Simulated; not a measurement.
Results of a calculation; reference values are marked as such.
The praseodymium ion Pr+, 58 electrons, occupied as [Xe] 4f3 6s1.

Level of theory: Dirac Kohn-Sham, LDA (Slater exchange, VWN5 correlation), spin-unpolarised, spherical densities, point nucleus; open shells fill j = l - 1/2 first (a radial shooting solver on a logarithmic mesh with Libxc functionals).

Energy parts (Ry):
part                       energy
total                 -18471.4112
kinetic                19864.6847
electron-nucleus      -45063.4427
Hartree                 7146.8661
exchange-correlation    -419.5192

Orbitals (lengths in bohr, moments of r in powers of bohr):
orbital,occ.,eigenvalue (Ry),<r^4>,<r^2>,small-component weight
1s1/2,2,-3068.068,1.650e-06,0.0007906,4.77e-02
2s1/2,2,-493.7890,0.0002696,0.01249,1.04e-02
2p1/2,2,-466.8964,0.0001690,0.009138,1.04e-02
2p3/2,4,-431.4960,0.0002124,0.01039,9.79e-03
3s1/2,2,-106.8135,0.01092,0.08488,3.20e-03
3p1/2,2,-95.35441,0.01011,0.07976,3.15e-03
3p3/2,4,-88.34444,0.01201,0.08723,2.97e-03
3d3/2,4,-68.27948,0.009089,0.07102,2.85e-03
3d5/2,6,-66.76692,0.009591,0.07313,2.80e-03
4s1/2,2,-21.53452,0.2801,0.4382,9.95e-04
4p1/2,2,-17.24792,0.3275,0.4671,9.27e-04
4p3/2,4,-15.72933,0.3889,0.5090,8.65e-04
4d3/2,4,-8.68130,0.6018,0.6060,7.15e-04
4d5/2,6,-8.41516,0.6364,0.6231,6.99e-04
5s1/2,2,-3.30532,9.691,2.554,2.13e-04
5p1/2,2,-2.16042,16.84,3.293,1.67e-04
5p3/2,4,-1.95187,20.81,3.654,1.51e-04
6s1/2,1,-0.61137,489.3,18.22,3.15e-05
5d3/2,0,-0.56253,175.0,9.764,5.89e-05
5d5/2,0,-0.54790,188.9,10.15,5.65e-05
4f5/2,3,-0.54309,12.94,1.902,3.38e-04
4f7/2,0,-0.51783,14.36,1.984,3.31e-04
6p1/2,0,-0.40719,1090,27.10,2.15e-05
6p3/2,0,-0.38523,1271,29.34,2.02e-05

The highest occupied level is 4f5/2 at -7.389 eV. The configuration is held as typed, so some empty levels lie below it. Summed over all electrons, <r^2> = 61.73 bohr^2, which gives a Langevin (diamagnetic) susceptibility term of -48.9 x 10^-6 cm^3/mol. The density falls to 0.001 e/bohr^3 at r = 4.63 bohr.

Time and hardware: the run behind this needed 0.22 s of wall time on one thread (processor not recorded).
